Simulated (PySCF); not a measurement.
Molecule: SMILES FC(F)=C(F)[CH2][GeH3], C3H5F3Ge.

Bonds (- single, = double, # triple, : aromatic): F1-C2, C2-F3, C2=C4, C4-F5, C4-C6, C6-Ge7. C6 carries H8, H9; Ge7 carries H10, H11, H12.

Frames of a GFN2-xTB Langevin trajectory at 600 K; GIAO PBE0/pcSseg-1 shieldings in PySCF 2.14, gas phase, non-relativistic; equivalent atoms averaged within each frame.

Referencing at the same level of theory: CFCl3 for 19F (170.95 ppm); 13C (186.93 ppm), 1H (31.72 ppm) against TMS; GeMe4 for 73Ge (1330.96 ppm). The references are static minima.

**Question.** How do the shifts (ppm) fluctuate along the trajectory?

**Answer.** 
```csv
time (fs),F3,F1,F5,C2,C4,C6,Ge7,H10/H11/H12,H8/H9
optimised geometry,-106.4,-128.9,-168.4,167.9,137.7,11.1,-236,3.72,2.11
250,-96.5,-109.7,-126.5,173.2,154.9,15.8,-227,3.60,2.03
425,-91.8,-118.8,-137.5,173.7,146.0,16.2,-233,3.87,2.35
625,-91.8,-120.5,-131.7,168.0,149.7,18.2,-232,4.06,3.38
800,-106.7,-105.6,-192.8,170.2,131.2,11.5,-184,5.32,1.85
1000,-95.5,-110.2,-149.9,167.9,137.6,5.4,-225,3.09,1.53
mean of frames,-96.5,-112.9,-147.7,170.6,143.9,13.4,-220,3.99,2.23
standard deviation,6.1,6.4,26.7,2.8,9.5,5.1,20,0.83,0.71
```

5 frames give an uncertainty of the mean of about the standard deviation over 2.2 at best, since frames this close in time may not be independent; classical motion lacks zero-point vibration, and the reference would need the same averaging.

Cost: 6 timed runs behind this (PBE0/pcSseg-1 NMR shielding; inputs of 12 atoms) took 23 to 53 s of wall time each (median 44 s), on one thread of Intel Xeon at 2.5 GHz (where recorded). Some hosts were shared with other jobs.
